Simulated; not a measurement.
Values are calculated unless marked as measured or tabulated.
Excited configurations of the radon ion Rn43+: one electron is placed in a higher orbital outside [Kr] 4d6. The ground configuration is [Kr] 4d7. Level of theory: scalar-relativistic Kohn-Sham, BLYP, spin-polarised, spherical densities, finite nucleus; open shells are filled with parallel spins first (spin-orbit coupling, left out, can overturn this in heavy ions); Fermi nuclear charge, rms radius 5.6915 fm (a radial shooting solver on a logarithmic mesh with Libxc functionals). Excitation = E - E(ground); binding = E(ion) - E, where the ion is the core of charge +44; n* = 44/sqrt(2 binding) in atomic units. These energies are relativistic, and a one-electron ion of charge +44 with no core already has n* below n in this formula (scalar-relativistic equation, point nucleus: 5s 4.955, 5p 4.973, 6s 5.954, 6p 5.972, 6f 5.992, 7d 6.985, 7f 6.991).

| outer orbital | excitation (eV) | binding (eV) | n* | eigenvalue (eV) |
|---|---|---|---|---|
| 5s | 664.39 | 1575.9 | 4.088 | -1557.7 |
| 5p | 787.70 | 1452.6 | 4.258 | -1435.5 |
| 6s | 1224.8 | 1015.4 | 5.093 | -1005.3 |
| 6p | 1289.6 | 950.68 | 5.264 | -940.97 |
| 6f | 1424.8 | 815.47 | 5.683 | -805.71 |
| 7d | 1610.8 | 629.48 | 6.469 | -622.77 |
| 7f | 1649.5 | 590.72 | 6.678 | -583.90 |

The Delta-SCF ionisation energy is 2240.2 eV (NIST Atomic Spectra Database: 2227 eV, theoretical). Self-interaction in the functional shifts the binding energies and quantum defects, so they are the method's values and not measured ones. Open shells are spherical and high-spin; term and fine-structure splittings are not resolved. Spin-orbit splitting is averaged out at the scalar-relativistic level.

Timing: 9 timed runs behind this needed 0.25 to 0.3 s of wall time each (median 0.26 s), on one thread (processor not recorded).
